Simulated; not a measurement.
A set of 12 reactions (ligand exchange), with CCSD(T)/CBS values in kJ/mol:

| reaction | ΔE |
| --- | --- |
| `[NH2][Ga]([F])[F]` + H₂Se → `[F][Ga]([F])[SeH]` + NH₃ | -62.0 |
| `B/C([SiH3])=C\Cl` + `[NH2][GeH3]` → `B[NH][GeH3]` + `[SiH3]/C=C/Cl` | -127.4 |
| `[SiH3][SiH2][SiH2][GeH3]` + `C=N` → `C=N[SiH2][GeH3]` + `[SiH3][SiH3]` | -15.1 |
| `O[Si](O)(O)O[SiH2]F` + `B[SiH2]N` → `B[SiH2]N[SiH2]F` + `O[Si](O)(O)O` | 51.4 |
| `C[BH][AlH][OH]` + `C[SiH2]N` → `CBN[SiH2]C` + `[OH][AlH2]` | -173.5 |
| `O[SiH2][CH2][GaH2]` + `N[SiH](O)O` → `O[SiH2]N[SiH](O)O` + `[CH3][GaH2]` | -39.7 |
| `NB(O)O` + H₂Se → `NB(O)[SeH]` + H₂O | 63.0 |
| `FC[SiH](F)F` + `O[SiH](O)O` → `O[SiH](O)O[SiH](F)F` + `CF` | -161.0 |
| `C[N]([GeH3])[SiH2]F` + `BNC=C` → `B[N]([GeH3])C=C` + `CN[SiH2]F` | 8.2 |
| `CC([SiH3])=S` + `OC1[SiH2]S1` → `[SiH3]OC1[SiH2]S1` + `CC=S` | -86.5 |
| `CC[Si]O[SiH3]` + `N=[C]1[CH2][GeH2]1` → `[SiH3]/N=[C]1/[CH2][GeH2]1` + `CC[Si]O` | 41.7 |
| `[BH2][GaH2]` + `B1CN1` → `[GaH2][N]1BC1` + BH₃ | -79.4 |

Computed with an electronic-structure code on PBE0-D4/def2-TZVP structures; ΔE is electronic, products minus reactants. CCSD(T)/CBS adds triple-zeta CCSD(T) − MP2 to the extrapolated MP2 energy (def2 sets, frozen cores). This one scheme is used for every species. Double bonds are as drawn, so ΔE can hold a change between cis and trans. DFT in def2-TZVPP. B3LYP here is the variant with VWN-RPA as its local correlation; programs differ in this. For Ga, Ge, Se outer-core shells are correlated without core-valence functions, which leaves a few kJ/mol of doubt a bond. Scalar relativity is left out up to krypton. One conformer a species, not always the lowest. Close contacts that the SMILES don't draw, and that count in the energies: Ga···O 2.24 Å in `O[SiH2][CH2][GaH2]`.

Question: Give the mean, mean absolute and largest difference (level minus CCSD(T)/CBS, kJ/mol) for: r2SCAN-D4, PBE0-D4, B3LYP-D4, ωB97X-V, B2PLYP, PBE, PBE0, CCSD/def2-TZVPP, CCSD(T)/def2-TZVPP, MP2/def2-QZVPP, SCS-MP2/def2-QZVPP, HF/CBS(def2), MP2/CBS(def2), CCSD/CBS(def2). (Estimate.)

Answer: The calculation gave: 
| level | mean | mean absolute | largest |
| --- | --- | --- | --- |
| r2SCAN-D4 | 0.6 | 3.8 | -7.9 |
| PBE0-D4 | 2.7 | 6.1 | 12.1 |
| B3LYP-D4 | -0.6 | 3.3 | -8.1 |
| ωB97X-V | 1.3 | 2.7 | 7.6 |
| B2PLYP | -1.0 | 4.0 | -10.3 |
| PBE | 4.3 | 9.6 | 21.9 |
| PBE0 | 3.5 | 6.6 | 15.1 |
| CCSD/def2-TZVPP | 0.5 | 3.5 | 8.2 |
| CCSD(T)/def2-TZVPP | -0.1 | 1.7 | 4.6 |
| MP2/def2-QZVPP | -3.5 | 3.9 | -12.9 |
| SCS-MP2/def2-QZVPP | -2.5 | 4.7 | -13.6 |
| HF/CBS(def2) | -0.9 | 16.1 | 35.9 |
| MP2/CBS(def2) | -3.4 | 3.9 | -10.9 |
| CCSD/CBS(def2) | 0.6 | 2.5 | 5.6 |

The largest T1 diagnostic in the set is 0.016, for `CC=S` (customary mark 0.02).

CCSD(T)/CBS is a level of theory with its own doubt, and the functionals carry their triple-zeta basis error, so these figures describe this set and don't rank the functionals.

Wall times of runs on species here (3 to 15 atoms): PBE0-D4/def2-TZVPP single point (47 runs), 0.2 to 20 s each on 2 to 8 threads, plus one NVIDIA H100 GPU for 5 of the runs; r2SCAN-D4/def2-TZVPP single point (47 runs), 0.45 to 16 s each on 2 to 8 threads, plus one NVIDIA H100 GPU for 5 of the runs; wB97X-V/def2-TZVPP single point (47 runs), 0.5 to 17 s each on 2 to 8 threads, plus one NVIDIA H100 GPU for 5 of the runs; MP2/def2-QZVPP single point (34 runs), 4.2 to 44 s each on 2 to 8 threads, plus one NVIDIA H100 GPU for 5 of the runs; PBE0-D4/def2-TZVP relaxation (47 runs), 0.8 s to 3.6 min each on 2 to 8 threads, plus one NVIDIA H100 GPU for 6 of the runs; PBE0-D4/def2-TZVP vibrational analysis (41 runs), 0.8 s to 4.1 min each on 2 to 8 threads, plus one NVIDIA H100 GPU for 4 of the runs. They ran on various AMD EPYC, Arm Neoverse and Intel Xeon processors (where recorded). Some hosts and some GPUs were shared, and the program was a development build.
